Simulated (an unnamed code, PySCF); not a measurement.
Conformers of C2H8BN (SMILES CBNC), at geometries optimised with B3LYP-D3(BJ)/def2-TZVP.

A (charge 0, multiplicity 1):
```xyz
12

C     -1.54584     0.62969    -0.05195
B     -0.66033    -0.54042     0.51372
N      0.68638    -0.74162     0.21241
C      1.56154     0.03366    -0.65005
H     -1.95813     1.21575     0.77626
H     -1.04726     1.32275    -0.73150
H     -2.41433     0.21735    -0.57633
H     -1.14691    -1.33900     1.26414
H      1.14843    -1.52985     0.63898
H      1.01184     0.86498    -1.08408
H      1.95537    -0.57563    -1.46820
H      2.40924     0.44234    -0.09313
```

B (charge 0, multiplicity 1):
```xyz
12

C     -1.61278     0.30796    -0.08556
B     -0.60391    -0.90672    -0.08208
N      0.77662    -0.73503     0.01381
C      1.51899     0.50888     0.12085
H     -1.52110     0.91465     0.82171
H     -2.65155    -0.01521    -0.15673
H     -1.42450     0.98567    -0.92527
H     -0.98251    -2.04031    -0.16343
H      1.36289    -1.55505     0.00908
H      2.20957     0.63569    -0.71766
H      2.09940     0.54984     1.04683
H      0.82888     1.34963     0.11846
```

C (charge 0, multiplicity 1):
```xyz
12

C     -1.9975    -0.1466    -0.1441
B     -0.5252     0.2033    -0.5716
N      0.5713    -0.1577     0.2051
C      1.9718     0.1041    -0.0763
H     -2.0715    -0.6890     0.8027
H     -2.5994     0.7637    -0.0554
H     -2.4890    -0.7501    -0.9141
H     -0.3013     0.7973    -1.5885
H      0.4162    -0.6586     1.0684
H      2.5441    -0.8237    -0.1644
H      2.4319     0.7134     0.7067
H      2.0486     0.6437    -1.0185
```

The values were computed with the unnamed code with Gaussian orbitals; PySCF for the dispersion terms.

Q: Rank these by electronic energy (lowest first), as BLYP-D4/def2-TZVPP gives it.

A: C (0.0 kJ/mol), A (3.1 kJ/mol), B (5.0 kJ/mol). C has the methyl groups trans across the B–N bond. A and B are both cis and differ by a turn of the methyl group on boron; B probably sits at the top of that rotation rather than in a minimum of its own.
